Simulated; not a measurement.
A nudged elastic band was laid between two geometries of C2H7ClN2Si (13 atoms, charge 0, multiplicity 1).

Level of theory: RKS B3LYP-D4/STO-3G.

```yaml
movable_images: 9
climbing_image: yes
spring: 5.0 eV/Å²
optimiser: quadratic models (default)
start_path: through a guess of the saddle point
force_threshold: 0.05 eV/Å
iteration_limit: 39
end_points: relaxed
```

First end point:

```xyz
13
Properties=species:S:1:pos:R:3
C -1.944 -1.204 0.005
N -0.750 -1.065 -0.514
C 0.346 -0.873 0.534
Si 0.972 0.901 0.357
N 1.376 1.141 -1.301
Cl -0.617 2.142 1.059
H -2.180 -1.216 1.088
H -2.800 -1.321 -0.683
H 1.165 -1.571 0.283
H 0.005 -1.084 1.564
H 2.108 1.222 1.193
H 1.677 2.095 -1.590
H 0.662 0.798 -1.979
```

Last end point:

```xyz
13
Properties=species:S:1:pos:R:3
C -1.938 -1.195 -0.001
N -0.739 -1.078 -0.514
C 0.352 -0.879 0.538
Si 0.972 0.897 0.358
N 1.364 1.140 -1.302
Cl -0.622 2.128 1.068
H -2.182 -1.183 1.080
H -2.790 -1.314 -0.694
H 1.174 -1.575 0.295
H 0.006 -1.086 1.567
H 2.112 1.224 1.188
H 0.651 0.792 -1.977
H 1.660 2.096 -1.593
```

Which bonds break or form, and what moves?

No bond is made or broken. The dihedral Cl6–Si4–N5–H13 goes from -70 to 59°. The two ends are copies of one structure, up to a mirror image or an exchange of like atoms.

Give the energies along the band, and the barrier.

It converged. The highest image is number 7 of 0 to 10, 5.7 kcal/mol above the ends, which have the same energy within 2 meV. A vibrational analysis at the climbing image gives one clearly imaginary mode, 239i cm⁻¹: a first-order saddle point. Limits of this set-up: minimal basis.

```json
{"image": "0", "path coordinate (Å)": "0.00", "energy (kcal/mol)": "0.0", "dihedral Cl6–Si4–N5–H13 (°)": "-70"}
{"image": "1", "path coordinate (Å)": "0.35", "energy (kcal/mol)": "0.4", "dihedral Cl6–Si4–N5–H13 (°)": "-66"}
{"image": "2", "path coordinate (Å)": "0.70", "energy (kcal/mol)": "1.9", "dihedral Cl6–Si4–N5–H13 (°)": "-70"}
{"image": "3", "path coordinate (Å)": "1.05", "energy (kcal/mol)": "3.3", "dihedral Cl6–Si4–N5–H13 (°)": "-77"}
{"image": "4", "path coordinate (Å)": "1.40", "energy (kcal/mol)": "4.1", "dihedral Cl6–Si4–N5–H13 (°)": "-72"}
{"image": "5", "path coordinate (Å)": "1.75", "energy (kcal/mol)": "4.8", "dihedral Cl6–Si4–N5–H13 (°)": "-61"}
{"image": "6", "path coordinate (Å)": "2.10", "energy (kcal/mol)": "5.4", "dihedral Cl6–Si4–N5–H13 (°)": "-47"}
{"image": "7", "path coordinate (Å)": "2.45", "energy (kcal/mol)": "5.7", "dihedral Cl6–Si4–N5–H13 (°)": "-31"}
{"image": "8", "path coordinate (Å)": "3.03", "energy (kcal/mol)": "4.4", "dihedral Cl6–Si4–N5–H13 (°)": "-2"}
{"image": "9", "path coordinate (Å)": "3.62", "energy (kcal/mol)": "1.3", "dihedral Cl6–Si4–N5–H13 (°)": "30"}
{"image": "10", "path coordinate (Å)": "4.20", "energy (kcal/mol)": "0.0", "dihedral Cl6–Si4–N5–H13 (°)": "59"}
```

What is the geometry of the highest image?


```xyz
13
Properties=species:S:1:pos:R:3
C -1.942 -1.151 -0.027
N -0.738 -1.050 -0.532
C 0.347 -0.857 0.523
Si 1.011 0.917 0.382
N 1.380 1.437 -1.271
Cl -0.495 2.204 1.109
H -2.193 -1.133 1.052
H -2.790 -1.265 -0.725
H 1.165 -1.562 0.284
H -0.002 -1.068 1.551
H 2.169 1.066 1.241
H 1.594 0.591 -1.860
H 0.514 1.836 -1.713
```

What are the harmonic wavenumbers there?

239i, 38, 69, 157, 205, 226, 382, 473, 551, 608, 694, 802, 837, 901, 941, 965, 1008, 1031, 1136, 1219, 1300, 1353, 1561, 1637, 1758, 1831, 2642, 3284, 3292, 3407, 3462, 3550, 3725 cm⁻¹.

The band took 24 iterations and of the order of 11 core-minutes.

Time of the run: 11 min on 1 thread of Intel(R) Xeon(R) Platinum 8488C (Sapphire Rapids), on a shared host, peak memory 0.14 GiB.
